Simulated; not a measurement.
Calculated with an electronic-structure code (gas phase, PBE0-D4/def2-TZVP geometries, no zero-point term in ΔE). CBS: MP2 limit from def2 TZ/QZ plus the TZ coupled-cluster correction, frozen cores. DFT in def2-TZVPP. B3LYP here is the variant with VWN-RPA as its local correlation; programs differ in this. Elements past krypton have def2 core potentials. For Sb outer-core shells are correlated without core-valence functions, which leaves a few kJ/mol of doubt a bond. Each species was taken in one conformer, which may not be the lowest.

Reaction (redistribution): `[BH2][SbH][CH3]` + `COC(N)[SiH3]` → `BC([SiH3])OC` + `[CH3][SbH][NH2]`

`[BH2][SbH][CH3]`:

Z-matrix (Å, degrees):
```
C
Sb 1 2.161
H 1 1.088 2 111.2
H 1 1.089 2 109.0 3 -121.4
H 1 1.090 2 107.8 3 120.2
B 2 2.197 1 99.9 3 -55.0
H 2 1.704 1 97.7 3 42.7
H 6 1.194 2 120.0 1 147.2
H 6 1.195 2 120.1 1 -40.8
```

`COC(N)[SiH3]`:

Z-matrix (Å, degrees):
```
C
O 1 1.409
H 1 1.099 2 110.8
H 1 1.090 2 107.1 3 118.8
H 1 1.094 2 111.3 3 -121.3
C 2 1.408 1 113.6 3 62.7
Si 6 1.903 2 105.8 1 -171.0
N 6 1.447 2 111.7 1 64.5
H 6 1.103 2 109.4 1 -53.3
H 7 1.488 6 108.0 2 -69.2
H 7 1.489 6 108.1 2 173.6
H 7 1.486 6 112.9 2 52.6
H 8 1.011 6 113.4 2 86.9
H 8 1.009 6 112.9 2 -147.6
```

`BC([SiH3])OC`:

```xyz
14

B    -1.801    0.354   -0.604
C    -0.558    0.230    0.250
Si   -0.019   -1.335   -0.830
O     0.394    1.252    0.201
C     1.477    1.064    1.072
H    -1.886    1.157   -1.483
H    -2.656   -0.472   -0.444
H    -0.688   -0.191    1.256
H     1.454   -1.249   -0.980
H    -0.624   -1.294   -2.189
H    -0.413   -2.597   -0.159
H     2.046    0.156    0.828
H     2.132    1.929    0.967
H     1.142    0.995    2.116
```

`[CH3][SbH][NH2]`:

Cartesian coordinates in Å:
```
C -0.940 0.034 1.075
Sb 0.817 0.894 0.188
N 0.438 0.113 -1.656
H -1.812 0.590 0.731
H -0.876 0.099 2.162
H -1.036 -1.011 0.780
H 1.834 -0.359 0.798
H 0.554 -0.891 -1.709
H 1.021 0.531 -2.369
```

| level | ΔE (kJ/mol) | difference from CCSD(T)/CBS |
| --- | --- | --- |
| r2SCAN-D4 | -56.1 | -7.3 |
| B3LYP-D4 | -51.0 | -2.2 |
| PBE | -54.3 | -5.5 |
| r2SCAN | -55.9 | -7.1 |
| HF/def2-TZVPP | -27.7 | 21.1 |
| MP2/def2-TZVPP | -47.9 | 0.9 |
| SCS-MP2/def2-TZVPP | -45.9 | 2.9 |
| CCSD/def2-TZVPP | -41.0 | 7.8 |
| SCS-MP2/def2-QZVPP | -48.7 | 0.1 |
| HF/CBS(def2) | -29.9 | 18.9 |
| CCSD(T)/CBS | -48.8 | 0 |

Largest T1 diagnostic among the species: 0.015.

From PBE to PBE0 (25 % exact exchange), in def2-TZVPP and without D4, ΔE moves by +6.2 kJ/mol. In def2-TZVPP, CCSD(T) changes the Hartree–Fock value by −16.5 kJ/mol (the triples alone add −3.1 kJ/mol) and MP2 changes it by −20.2 kJ/mol.

CCSD(T)/CBS has its own doubt, a few kJ/mol and more with outer-core shells, so smaller differences from it don't rank the levels.

Wall-clock times of runs on species here (9 to 14 atoms): PBE0-D4/def2-TZVPP single point (4 runs), 1.7 to 3.9 s each on 2 to 4 threads; B3LYP-D4/def2-TZVPP single point (4 runs), 2.4 to 6.5 s each on 2 to 4 threads; r2SCAN-D4/def2-TZVPP single point (4 runs), 2.4 to 6.5 s each on 2 to 4 threads; PBE0-D4/def2-TZVP relaxation (4 runs), 11 to 51 s each on 2 to 4 threads; PBE0-D4/def2-TZVP vibrational analysis (2 runs), 66 s to 2.1 min each on 2 threads; CCSD(T)/def2-TZVPP single point (4 runs), 27 s to 5.7 min each on 2 to 4 threads. They ran on Arm Neoverse V1 or Intel Xeon 6975P-C. The hosts were shared, and the program was a development build.
